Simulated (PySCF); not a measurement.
One of the candidates below gave these computed data.

All candidates are C2H14SSi4.

| technique | computed result |
| --- | --- |
| Rotational structure | rotational constants A, B, C: 1.370, 0.490, 0.419 GHz [GFN2-xTB] |
| NMR, other nuclei | isotropic shieldings of nuclei other than C and H, by class: 390 (1 Si), 460 (2 Si), 500 (1 Si), 662 (1 S) ppm [GIAO PBE0/pcSseg-1] |
| Dipole | 1.37 D [PBE0/pcSseg-1] |
| 13C NMR | chemical shifts (computed TMS as zero) by class: 34.6 (1 C), 19.1 (1 C) ppm [GIAO PBE0/pcSseg-1] |
| 1H NMR | chemical shifts (computed TMS as zero) by class: 4.92 (2 H), 3.62 (6 H), 3.31 (1 H), 2.59 (2 H), 1.35 (3 H) ppm [GIAO PBE0/pcSseg-1] |

The electronic properties come from PySCF, for the isolated species, density fitting. Levels stand in brackets. One conformer (not necessarily the lowest) at the GFN2-xTB geometry, without solvent, vibrations or thermal averaging. GFN2-xTB frequencies show an imaginary mode (23i cm⁻¹), so this geometry is no minimum at that level. NMR classes are plain means over equivalent atoms (diastereotopic ones count apart unless rotation or inversion swaps them), as if these changed places fast.

Question: Which candidate is it?
A. `CCS[SiH2][SiH2][SiH2][SiH3]`
B. `CCS[SiH2][SiH]([SiH3])[SiH3]`
C. `[SiH3]C[C@H]([SiH3])[SiH2]S[SiH3]`
D. `CS[SiH2][Si@H](C)[SiH2][SiH3]`
E. `[SiH3]CCS[SiH2][SiH2][SiH3]`

Answer: B. It is `CCS[SiH2][SiH]([SiH3])[SiH3]`. Numbering: `[CH3:1][CH2:2][S:3][SiH2:4][SiH:5]([SiH3:6])[SiH3:7]`. Its formula, C2H14SSi4, gives 0 degrees of unsaturation, so no ring and no π bond. 2 carbons fall into 2 classes; from least to most shielded: sp3 carbon bound to sulfur [C2] (34.6 ppm), methyl carbon [C1] (19.1 ppm). Hydrogen classes from least to most shielded: 2 H on an SiH2 silicon, Si4 (4.92 ppm), 6 H on 2 SiH3 silicons, Si6/Si7 (3.62 ppm), 1 H on an SiH silicon, Si5 (3.31 ppm), 2 H on an sp3 carbon bound to sulfur, C2 (2.59 ppm), 3 H on a methyl carbon, C1 (1.35 ppm). The other shieldings belong to: 390 ppm, SiH2 silicon [Si4]; 460 ppm, SiH3 silicon [Si6/Si7]; 500 ppm, SiH silicon [Si5]; 662 ppm, sulfur bonded to C and Si [S3]. The optimised geometry has point group C1 and is an asymmetric top.

The others, at the same levels:
- `[SiH3]C[C@H]([SiH3])[SiH2]S[SiH3]` fails: its computed 13C shifts are 7.7 (1 C), 4.7 (1 C) ppm, 1H shifts are 5.19 (1 H), 4.61 (3 H), 4.61 (1 H), 4.09 (3 H), 3.94 (3 H), 1.20 (1 H), 0.80 (1 H), 0.62 (1 H) ppm and smallest rotational constant is 0.383 GHz (against 0.419 GHz).
- `CS[SiH2][Si@H](C)[SiH2][SiH3]` fails: its computed 13C shifts are 19.0 (1 C), -8.0 (1 C) ppm, 1H shifts are 4.78 (1 H), 4.48 (1 H), 4.27 (1 H), 3.61 (3 H), 3.50 (1 H), 3.44 (1 H), 2.11 (3 H), 0.32 (3 H) ppm and rotational constant A is 1.104 GHz (against 1.370 GHz).
- `CCS[SiH2][SiH2][SiH2][SiH3]` fails: its computed 1H shifts are 4.83 (2 H), 3.58 (2 H), 3.58 (3 H), 3.44 (2 H), 2.53 (2 H), 1.20 (3 H) ppm, rotational constant A is 1.564 GHz (against 1.370 GHz) and dipole moment is 1.66 D (against 1.37 D).
- `[SiH3]CCS[SiH2][SiH2][SiH3]` fails: its computed 13C shifts are 37.5 (1 C), 14.1 (1 C) ppm, 1H shifts are 4.75 (2 H), 3.86 (3 H), 3.60 (3 H), 3.44 (2 H), 2.54 (2 H), 1.20 (2 H) ppm and rotational constant A is 2.665 GHz (against 1.370 GHz).

Each candidate is one conformer, not necessarily the lowest. The conformers computed, where there is a choice (atom-mapped SMILES and torsion angles):
- `[CH3:1][CH2:2][S:3][SiH2:4][SiH:5]([SiH3:6])[SiH3:7]`: C1–C2–S3–Si4 72°, C2–S3–Si4–Si5 160°, S3–Si4–Si5–Si6 76°
- `[SiH3:1][CH2:2][C@H:3]([SiH3:4])[SiH2:5][S:6][SiH3:7]`: Si1–C2–C3–Si4 -163°, C2–C3–Si5–S6 -177°, C3–Si5–S6–Si7 179°
- `[CH3:1][S:2][SiH2:3][Si@H:4]([CH3:5])[SiH2:6][SiH3:7]`: C1–S2–Si3–Si4 172°, S2–Si3–Si4–C5 55°, Si3–Si4–Si6–Si7 55°
- `[CH3:1][CH2:2][S:3][SiH2:4][SiH2:5][SiH2:6][SiH3:7]`: C1–C2–S3–Si4 67°, C2–S3–Si4–Si5 -84°, S3–Si4–Si5–Si6 -15°, Si4–Si5–Si6–Si7 -128°
- `[SiH3:1][CH2:2][CH2:3][S:4][SiH2:5][SiH2:6][SiH3:7]`: Si1–C2–C3–S4 -178°, C2–C3–S4–Si5 -175°, C3–S4–Si5–Si6 -175°, S4–Si5–Si6–Si7 58°

Timing: 5 timed runs behind this (PBE0/pcSseg-1 NMR shielding; inputs of 21 atoms) took 45 s to 1.9 min of wall time each (median 58 s), on one thread of Arm Neoverse N1 or Arm Neoverse V2. The hosts were shared, so the times are rough.
